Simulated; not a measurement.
Harmonic frequencies (cm⁻¹) at PBE0-D4/def2-TZVP from the program: 26, 39, 67, 214, 253, 304, 356, 421, 527, 618, 635, 730, 787, 842, 865, 896, 924, 974, 990, 1132, 2270, 2280, 2335, 3903.

Each molecule was computed in one conformer, which needn't be the lowest.

Q: Which molecule is it?
A. `F[SiH2]N[SiH](F)F`
B. `O[Si@H](Cl)[Si@@H](O)F`
C. `O[SiH](F)O[SiH2]Cl`
D. `[F][GeH2][NH][GeH3]`

A: C.

Wall-clock times of runs on species here: PBE0-D4/def2-TZVP vibrational analysis (4 runs), 46 s to 3.6 min each. They ran on 2 to 4 threads of various AMD EPYC and Arm Neoverse processors, plus one NVIDIA H100 GPU for one of the runs. Shared hosts and GPUs; development build.
